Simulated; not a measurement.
Reactions of hexafluoroethane.

Computed with an electronic-structure code on PBE0-D4/def2-TZVP structures; ΔE is electronic, products minus reactants. CBS: MP2 limit from def2 TZ/QZ plus the TZ coupled-cluster correction, frozen cores. This one scheme is used for every species, atoms too. DFT in def2-TZVPP. B3LYP here is the variant with VWN-RPA as its local correlation; programs differ in this. No spin–orbit coupling; open shells (•) take unrestricted orbitals. Spin–orbit coupling would lower the free atoms: a little for C, F. For Br, Ge outer-core shells are correlated without core-valence functions, so the limit isn't a true one: a few kJ/mol of doubt a bond, and 10 to 20 or more in all where bonds break to atoms. Scalar relativity is left out up to krypton. Each species was taken in one conformer, which may not be the lowest.

```csv
reaction,MP2/CBS(def2) (kJ/mol),r2SCAN-D4 (kJ/mol),ωB97X-V (kJ/mol),B3LYP-D4 (kJ/mol)
`FC(F)(F)C(F)(F)F` + `C=CCS` → `C=CCSC(F)(F)F` + `FC(F)F`,-12,-7,-6,-12
`FC(F)(F)C(F)(F)F` + H₂ → `FC(F)C(F)(F)F` + H–F,-68,-41,-49,-55
`FC(F)(F)C(F)(F)F` → 2 `F[C](F)F`•,431,382,414,384
`FC(F)(F)C(F)(F)F` + HBr → `FC(F)(F)C(F)(F)Br` + H–F,16,38,41,34
`FC(F)(F)C(F)(F)F` + H₂S → `FC(F)(F)S` + `FC(F)F`,5,10,11,4
`FC(F)(F)C(F)(F)F` → `FC(F)(F)F` + `F[C]F`,245,244,234,225
`FC(F)(F)C(F)(F)F` → `F[C](F)C(F)(F)F`• + F•,569,518,530,510
`FC(F)(F)C(F)(F)F` + `FC(F)(F)S` → `FC(F)(F)SC(F)(F)F` + `FC(F)F`,17,18,21,14
`FC(F)(F)C(F)(F)F` + `[OH][GeH3]` → `FC(F)(F)[O][GeH3]` + `FC(F)F`,-43,-44,-47,-49
`FC(F)(F)C(F)(F)F` → 2 C• + 6 F•,3503,3349,3329,3266
```

(1) Give the CCSD(T)/CBS values in the same order. (Best estimate.)

Largest T1 diagnostic: 0.017, for `F[C]F`.

Answers

(1) Computed: -7, -64, 423, 27, 10, 227, 537, 21, -43, 3303 kJ/mol.

Wall times of runs on species here (2 to 13 atoms): PBE0-D4/def2-TZVPP single point (18 runs), 0.05 to 9 s each on 2 to 4 threads, plus one NVIDIA H100 GPU for 2 of the runs; PBE0-D4/def2-TZVP vibrational analysis (17 runs), 0.15 s to 3.4 min each on 2 to 4 threads, plus one NVIDIA H100 GPU for 4 of the runs. They ran on various AMD EPYC, Arm Neoverse and Intel Xeon processors (where recorded). Some hosts and some GPUs were shared, and the program was a development build.
